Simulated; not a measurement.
# A relaxation, step by step

CH₆Cl₂OSi, singlet, PBE0-D4/def2-TZVP. Settings:

```yaml
hamiltonian: {xc: pbe0, dispersion: d4}
relax: {f_tol: 0.005, max_steps: 200}
```

Start, a step off a saddle point along its unstable mode:

Si1  (-0.510, -0.206, -1.277)
Cl2  (1.401, 0.355, -2.100)
H3  (-0.645, -1.252, -2.332)
H4  (-1.583, -0.694, -0.317)
Cl5  (-1.383, 1.656, -1.563)
H6  (1.418, -0.082, -0.002)
O7  (0.598, -0.457, 0.290)
C8  (0.245, 0.082, 1.596)
H9  (-0.777, -0.235, 1.798)
H10  (0.304, 1.183, 1.581)
H11  (0.933, -0.352, 2.325)
(Å)

```tsv
step	energy less the last (meV)	largest force component (eV/Å)
1	794.5	1.379
4	700.8	0.146
7	674.7	0.526
10	399.0	0.916
13	78.5	0.562
16 (rejected trial)	41.6	0.322
19 (rejected trial)	13.9	0.241
22	9.6	0.113
25	6.2	0.057
28	4.0	0.081
31	2.1	0.027
34	1.3	0.034
37	0.7	0.018
40	0.2	0.034
43	0.0	0.020
46	0.0	0.004
47	0.0	0.004
```

Step 7, positions (Å) and forces (eV/Å):

```json
{"atom": "Si1", "x": "-0.534", "y": "-0.265", "z": "-1.316", "Fx": "0.306", "Fy": "-0.070", "Fz": "-0.213"}
{"atom": "Cl2", "x": "1.461", "y": "0.047", "z": "-2.245", "Fx": "-0.270", "Fy": "-0.087", "Fz": "0.206"}
{"atom": "H3", "x": "-0.876", "y": "-1.219", "z": "-2.407", "Fx": "-0.057", "Fy": "0.114", "Fz": "-0.001"}
{"atom": "H4", "x": "-1.455", "y": "-0.775", "z": "-0.250", "Fx": "0.106", "Fy": "-0.045", "Fz": "0.026"}
{"atom": "Cl5", "x": "-1.304", "y": "1.624", "z": "-1.592", "Fx": "-0.047", "Fy": "0.033", "Fz": "0.016"}
{"atom": "H6", "x": "1.497", "y": "0.267", "z": "0.004", "Fx": "0.076", "Fy": "0.040", "Fz": "0.171"}
{"atom": "O7", "x": "0.661", "y": "-0.135", "z": "0.284", "Fx": "-0.247", "Fy": "-0.069", "Fz": "0.029"}
{"atom": "C8", "x": "0.231", "y": "0.082", "z": "1.631", "Fx": "0.157", "Fy": "0.364", "Fz": "0.192"}
{"atom": "H9", "x": "-0.802", "y": "-0.269", "z": "1.680", "Fx": "0.084", "Fy": "0.077", "Fz": "-0.044"}
{"atom": "H10", "x": "0.276", "y": "1.157", "z": "1.891", "Fx": "-0.028", "Fy": "-0.526", "Fz": "-0.161"}
{"atom": "H11", "x": "0.845", "y": "-0.513", "z": "2.320", "Fx": "-0.080", "Fy": "0.169", "Fz": "-0.221"}
```

Step 13, positions (Å) and forces (eV/Å):

```
atom       x       y       z      Fx      Fy      Fz
 Si1  -0.660  -0.422  -1.790  -0.348  -0.562   0.103
 Cl2   1.277  -0.569  -2.440  -0.072   0.030  -0.032
  H3  -1.519  -0.770  -2.975   0.272   0.046   0.342
  H4  -0.928  -1.363  -0.637   0.096   0.449  -0.548
 Cl5  -1.184   1.503  -1.336   0.000   0.053   0.027
  H6   1.655   0.581   0.457  -0.353  -0.281   0.057
  O7   0.882   0.003   0.540   0.199   0.375   0.509
  C8   0.257   0.229   1.806   0.309  -0.297  -0.426
  H9  -0.731  -0.227   1.741  -0.003  -0.049   0.075
 H10   0.124   1.290   2.021   0.047   0.097   0.003
 H11   0.827  -0.254   2.615  -0.146   0.139  -0.108
```

Step 28, positions (Å) and forces (eV/Å):

```
atom       x       y       z      Fx      Fy      Fz
 Si1  -0.711  -0.397  -1.973  -0.001   0.004   0.036
 Cl2   1.289  -0.233  -2.391  -0.001   0.009  -0.004
  H3  -1.396  -0.558  -3.273  -0.003   0.013   0.009
  H4  -0.946  -1.532  -1.068  -0.004   0.016  -0.013
 Cl5  -1.406   1.337  -1.137   0.009  -0.040  -0.031
  H6   1.536  -0.043   0.440  -0.074  -0.039   0.034
  O7   0.754  -0.452   0.822   0.063   0.081   0.023
  C8   0.321   0.325   1.920  -0.023  -0.012  -0.069
  H9  -0.553  -0.176   2.337   0.002   0.024  -0.002
 H10   0.029   1.339   1.620   0.007  -0.047   0.009
 H11   1.083   0.391   2.704   0.027  -0.008   0.009
```

Last step (47):

Si1  (-0.714, -0.389, -1.965)
Cl2  (1.253, 0.156, -2.186)
H3  (-1.276, -0.472, -3.329)
H4  (-0.798, -1.664, -1.239)
Cl5  (-1.748, 1.067, -0.976)
H6  (1.429, -0.486, 0.501)
O7  (0.584, -0.633, 0.935)
C8  (0.376, 0.402, 1.871)
H9  (-0.607, 0.241, 2.313)
H10  (0.380, 1.392, 1.401)
H11  (1.122, 0.385, 2.674)
(Å)

The run took 99 s on 8 CPU threads of an Arm Neoverse V2 (shared host), with 0.67 GiB of host memory at its peak.
